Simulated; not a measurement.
The thallium ion Tl4+, configuration [Kr] 4d10 4f14 5s1 5p6 5d9 6s1 (not the ground configuration). Calculated with a radial shooting solver on a logarithmic mesh with Libxc functionals: Dirac Kohn-Sham, revPBE, spin-unpolarised, spherical densities, finite nucleus; open shells are shared between the two j in proportion to 2j + 1; Fermi nuclear charge, rms radius 5.4759 fm.

Radial electron density D(r) = 4 pi r^2 rho(r):

```
   r/bohr * D(r) (the largest magnitude, 152, reaches the edge; | marks zero)
 0.002673 |               *
 0.003112 |                  *
 0.003594 |                      *
  0.00415 |                         *
 0.004831 |                             *
  0.00558 |                                *
 0.006444 |                                    *
 0.007502 |                                       *
 0.008664 |                                         *
  0.01001 |                                          *
  0.01165 |                                          *
  0.01345 |                                         *
  0.01554 |                                        *
  0.01809 |                                      *
  0.02089 |                                     *
  0.02412 |                                     *
  0.02808 |                                        *
  0.03243 |                                            *
  0.03745 |                                                *
   0.0436 |                                                     *
  0.05036 |                                                      *
  0.05816 |                                                    *
   0.0677 |                                                *
  0.07819 |                                            *
   0.0903 |                                          *
   0.1051 |                                             *
   0.1214 |                                                 *
   0.1402 |                                                   *
   0.1632 |                                               *
   0.1885 |                                       *
   0.2177 |                               *
   0.2534 |                            *
   0.2927 |                              *
    0.338 |                                 *
   0.3935 |                                *
   0.4545 |                           *
   0.5249 |                   *
    0.611 |             *
   0.7057 |         *
    0.815 |        *
   0.9487 |       *
    1.096 |      *
    1.265 |    *
    1.473 |  *
    1.701 | *
    1.965 |*
    2.287 |*
    2.642 *
    3.051 *
    3.552 *
    4.102 *
    4.737 *
    5.514 *
```

D(r) has 4 maxima, at r = 0.0110, 0.0504, 0.139, 0.360 bohr, and minima at 0.0216, 0.0896, 0.255 bohr, inside which lie 2.03, 11.04, 30.07 electrons.

Run time: the run behind this took 0.12 s on one thread (processor not recorded).
